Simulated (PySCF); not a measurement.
Molecule: SMILES [Si@@H](NC)(N)C#N, C$_{2}$H$_{7}$N$_{3}$Si.

Geometry (Å), atoms numbered from 1 in this order:
```xyz
13

C    -1.9567    0.1362   -0.1512
N    -0.6084    0.5633   -0.4421
Si    0.7616    0.0969    0.4764
N     2.1079    0.6912   -0.4122
C     0.5969   -1.7732    0.5627
N     0.5151   -2.9147    0.6184
H    -1.9308   -0.8903    0.2094
H    -2.5631    0.1707   -1.0580
H    -2.4397    0.7577    0.6113
H    -0.5850    1.4787   -0.8659
H     0.9303    0.5616    1.8576
H     2.1410    0.5363   -1.4068
H     3.0265    0.5859   -0.0172
```

Frames of a GFN2-xTB Langevin trajectory at 400 K; GIAO PBE0/pcSseg-1 shieldings in PySCF, gas phase, non-relativistic; equivalent atoms averaged within each frame.

References, each an isolated molecule treated in the same way: ¹³C (186.93 ppm), ²⁹Si (349.16 ppm), ¹H (31.72 ppm) against TMS; ¹⁵N (267.73 ppm) against NH3. The references are static minima.

Problem. How do the shifts (ppm) fluctuate along the trajectory?

Solution. 
```
         time (fs)     C5    C1     N6    N4    N2    Si3   H11  H7/H8/H9  H12/H13    H10
optimised geometry  127.2  29.7  350.1  20.4  22.1  -52.3  4.95      2.91     0.69   0.30
               250  133.3  38.7  354.5  22.9  19.1  -53.2  6.69      4.23     1.63   0.96
               425  132.1  36.2  366.2  44.1  38.6  -47.9  5.26      3.36     2.18  -0.02
               625  124.5  31.6  348.9  27.6  50.1  -38.3  6.35      3.07     2.22   0.79
               800  127.7  40.3  352.9  30.0  27.2  -58.0  4.96      3.60     1.86   0.35
              1000  132.2  29.7  366.9  25.3  53.4  -54.6  5.68      3.15     0.39   1.78
    mean of frames  130.0  35.3  357.9  30.0  37.7  -50.4  5.79      3.48     1.66   0.77
standard deviation    3.7   4.5    8.2   8.3  14.6    7.7  0.73      0.47     0.75   0.68
```

5 frames give an uncertainty of the mean of about the standard deviation over 2.2 at best, since frames this close in time may not be independent; classical motion lacks zero-point vibration, and the reference would need the same averaging.

Time and hardware: 6 timed runs behind this (PBE0/pcSseg-1 NMR shielding; inputs of 13 atoms) took 9.6 to 14 s of wall time each (median 9.8 s), on one thread of Arm Neoverse V2 (where recorded). Some hosts were shared with other jobs, which can slow a run.
